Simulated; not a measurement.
Results of a calculation; reference values are marked as such.
Spin polarisation of the 7s1 shell in the nobelium ion No+. Start: [Rn] 5f14 7s(up 0.5, down 0.5); electrons of 7s are moved from spin down to spin up, other shells keep equal spins. Level of theory: scalar-relativistic Kohn-Sham, PBE, spin-polarised, spherical densities, finite nucleus; Fermi nuclear charge, rms radius of each element as measured or else 0.836 A^(1/3) + 0.57 fm (a radial shooting solver on a logarithmic mesh with Libxc functionals).

moment (Bohr magnetons),E - E(0) (eV),e(7s up) (eV),e(7s down) (eV),5f down minus up (eV),6p down minus up (eV),6s down minus up (eV)
0,0.000,-9.764,-9.764,0.000,0.000,0.000
0.25,-0.011,-9.853,-9.674,0.013,0.042,0.011
0.5,-0.045,-9.939,-9.582,0.026,0.083,0.022
0.75,-0.101,-10.022,-9.476,0.039,0.125,0.033
1,-0.185,-10.101,-9.255,0.052,0.167,0.043

At moment 1 the spin-polarisation energy is -0.185 eV and the 7s exchange splitting 0.846 eV, that is 0.846 eV per Bohr magneton; E = -I m^2/4 would give I = 0.740 eV.

Cost: 5 timed runs behind this took 0.38 to 0.39 s of wall time each (median 0.39 s), on one thread (processor not recorded).
